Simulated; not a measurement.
`O=C[SiH]([SiH3])[SiH3]` + H₂O → `O=CO` + trisilane  (formal hydrolysis of a C–Si bond)

Computed with an electronic-structure code on PBE0-D4/def2-TZVP structures; ΔE is electronic, products minus reactants. CBS: MP2 limit from def2 TZ/QZ plus the TZ coupled-cluster correction, frozen cores. This one scheme is used for every species. DFT in def2-TZVPP. B3LYP here is the variant with VWN-RPA as its local correlation; programs differ in this. One conformer a species, not always the lowest.

| level | ΔE (kJ/mol) |
| --- | --- |
| PBE-D4 | -59.7 |
| r2SCAN-D4 | -65.1 |
| B3LYP-D4 | -57.5 |
| ωB97X-V | -64.9 |
| PBE | -64.6 |
| r2SCAN | -66.7 |
| SCS-MP2/def2-TZVPP | -56.6 |
| HF/def2-QZVPP | -73.9 |

What does CCSD(T)/CBS give? (Best estimate.)

The calculation gave: -47.8 kJ/mol. The listed levels differ from it by -11.9, -17.3, -9.7, -17.1, -16.8, -18.9, -8.8, -26.1 kJ/mol.

Largest T1 diagnostic among the species: 0.016.

The D4 term adds +7.9 kJ/mol with B3LYP and +4.7 kJ/mol with PBE0; it sums over pairs of atoms, weighted by their polarisabilities, and B3LYP, whose exchange is more repulsive, gets the larger term. In def2-TZVPP, CCSD(T) changes the Hartree–Fock value by +19.7 kJ/mol (the triples alone add +1.5 kJ/mol) and MP2 changes it by +19.9 kJ/mol.

CCSD(T)/CBS has its own doubt, a few kJ/mol and more with outer-core shells, so smaller differences from it don't rank the levels.

Wall-clock times of runs on species here (3 to 13 atoms): PBE-D4/def2-TZVPP single point (4 runs), 0.25 to 3.8 s each on 2 to 4 threads; CCSD(T)/def2-QZVPP single point (2 runs), 1.4 s to 8 min each on 2 threads. They ran on various AMD EPYC, Arm Neoverse and Intel Xeon processors (where recorded). Some hosts were shared, and the program was a development build.
